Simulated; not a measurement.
The numbers below are computed, except where a source is named.
All-electron atom: Pa in [Rn] 5f2 6d1 7s2.

Code: a radial shooting solver on a logarithmic mesh with Libxc functionals. Model: Dirac Kohn-Sham, PBEsol, spin-unpolarised, spherical densities, finite nucleus; open shells are shared between the two j in proportion to 2j + 1; Fermi nuclear charge, rms radius 5.6995 fm.

Energy parts (hartree):
part                       energy
total                 -27279.6492
kinetic                33168.0222
electron-nucleus      -70188.4495
Hartree                10202.8461
exchange-correlation    -462.0681

Orbitals (lengths in bohr, moments of r in powers of bohr):
orbital      occ.  eigenvalue (hartree)      <r^2>  small-component weight
1s1/2           2             -4137.707  0.0002704                1.24e-01
2s1/2           2             -769.6316   0.003990                2.92e-02
2p1/2           2             -742.6490   0.002752                2.93e-02
2p3/2           4             -609.5032   0.003918                2.49e-02
3s1/2           2             -193.5165    0.02580                1.00e-02
3p1/2           2             -181.0807    0.02318                9.96e-03
3p3/2           4             -150.4978    0.02932                8.66e-03
3d3/2           4             -130.4286    0.02203                8.55e-03
3d5/2           6             -124.1836    0.02367                8.23e-03
4s1/2           2             -48.90671     0.1201                3.61e-03
4p1/2           2             -43.29276     0.1198                3.51e-03
4p3/2           4             -35.36185     0.1477                3.01e-03
4d3/2           4             -26.31666     0.1477                2.80e-03
4d5/2           6             -24.85299     0.1567                2.68e-03
4f5/2           6             -12.97335     0.1518                2.34e-03
4f7/2           8             -12.59603     0.1563                2.29e-03
5s1/2           2             -10.76069     0.5216                1.14e-03
5p1/2           2              -8.59628     0.5687                1.05e-03
5p3/2           4              -6.74675     0.7023                8.82e-04
5d3/2           4              -3.56657     0.9032                6.92e-04
5d5/2           6              -3.29386     0.9621                6.55e-04
5f5/2    0.857143              -0.09852      3.253                2.60e-04
5f7/2     1.14286              -0.07288      3.590                2.45e-04
6s1/2           2              -1.66873      2.557                2.76e-04
6p1/2           2              -1.04926      3.236                2.19e-04
6p3/2           4              -0.74855      4.228                1.69e-04
6d3/2         0.4              -0.09867      12.29                6.12e-05
6d5/2         0.6              -0.08159      14.03                5.37e-05
7s1/2           2              -0.15418      19.18                3.53e-05

The highest occupied level is 5f7/2 at -1.983 eV. The density falls to 0.001 e/bohr^3 at r = 5.42 bohr. The electron density at the nucleus is 5.715e+06 e/bohr^3.

Run time: the run behind this took 0.2 s (wall time) on one thread (processor not recorded).
